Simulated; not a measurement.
Saddle point of CH7AlFN, closed shell (CH₄AlF ([CH3][AlH][F]) + NH₃ → CH₅AlFN ([CH3][Al]([NH2])[F]) + H₂; bonds formed: H2–H5; dative contacts that become bonds: Al1–N6; bonds broken: Al1–H2, H5–N6), PBE0-D4/def2-TZVP structure:

Al1  (-0.598, -0.083, -0.145)
H2  (-0.821, 1.520, 0.665)
C3  (0.689, 0.040, -1.588)
F4  (-2.125, -0.696, -0.356)
H5  (-0.419, 0.888, 1.349)
N6  (0.011, -0.413, 1.610)
H7  (0.281, 0.582, -2.445)
H8  (1.601, 0.558, -1.276)
H9  (0.979, -0.955, -1.942)
H10  (-0.580, -0.889, 2.278)
H11  (0.983, -0.551, 1.852)
(Å)

Energies are electronic, without zero-point energy. Barriers and step energies count from the start structure reached by relaxing down the imaginary mode; all methods use the PBE0-D4 structures, on which another method's saddle can fall below an end. Program: an electronic-structure code. Basis: def2-TZVPP, with def2-QZVPP for the basis limit. Cores are frozen in the correlated methods. B3LYP uses VWN-RPA correlation. Extrapolation: Hartree–Fock as exp(−7.88 √X), correlation as X^−2.97.

```json
{"method": "SPW92", "barrier (eV)": "?", "step energy (eV)": "0.543"}
{"method": "PBE-D4", "barrier (eV)": "1.108", "step energy (eV)": "0.421"}
{"method": "BLYP-D4", "barrier (eV)": "1.182", "step energy (eV)": "0.330"}
{"method": "r2SCAN-D4", "barrier (eV)": "1.184", "step energy (eV)": "0.439"}
{"method": "B97M-V", "barrier (eV)": "1.352", "step energy (eV)": "0.582"}
{"method": "PBE0-D4", "barrier (eV)": "1.265", "step energy (eV)": "0.501"}
{"method": "B3LYP-D4", "barrier (eV)": "1.301", "step energy (eV)": "0.406"}
{"method": "r2SCAN0-D4", "barrier (eV)": "1.307", "step energy (eV)": "0.493"}
{"method": "BHLYP-D4", "barrier (eV)": "1.492", "step energy (eV)": "0.496"}
{"method": "CAM-B3LYP-D4", "barrier (eV)": "1.358", "step energy (eV)": "0.457"}
{"method": "wB97X-V", "barrier (eV)": "1.402", "step energy (eV)": "0.485"}
{"method": "wB97M-V", "barrier (eV)": "1.380", "step energy (eV)": "0.441"}
{"method": "B2PLYP", "barrier (eV)": "?", "step energy (eV)": "0.413"}
{"method": "PBE-QIDH", "barrier (eV)": "1.377", "step energy (eV)": "0.512"}
{"method": "RPA on PBE", "barrier (eV)": "1.425", "step energy (eV)": "0.476"}
{"method": "HF", "barrier (eV)": "?", "step energy (eV)": "0.557"}
{"method": "MP2", "barrier (eV)": "1.364", "step energy (eV)": "0.403"}
{"method": "CCSD", "barrier (eV)": "1.497", "step energy (eV)": "0.486"}
{"method": "CCSD(T)", "barrier (eV)": "1.427", "step energy (eV)": "0.466"}
```

Fill in the withheld barriers. (To be estimated.)

The calculation gives: HF 1.854; SPW92 0.963; B2PLYP 1.349 eV. Each is the energy of the saddle less that of the start structure, by the same method.

For comparison, the barrier by CCSD(T) at an estimated basis limit (MP2 extrapolated from triple and quadruple zeta, plus CCSD(T) − MP2 in triple zeta) is 1.397 eV.

T1 diagnostic: at most 0.012.

The step is the kind of exchange with an N–H group that builds nitride films in atomic layer and chemical vapour deposition.

Labels in which every atom is bracketed show which atoms are joined, not bond orders.

For scale, one of the runs: CCSD(T)/def2-TZVPP, 233 basis functions, launched by `dft run in.yaml --threads 4 --pin off --events-out ev --progress --plain --max-ram 9574MiB`. Hardware: 4 CPU threads of an Intel Xeon, shared host. Wall time 69 s; peak host memory 4.2 GiB.
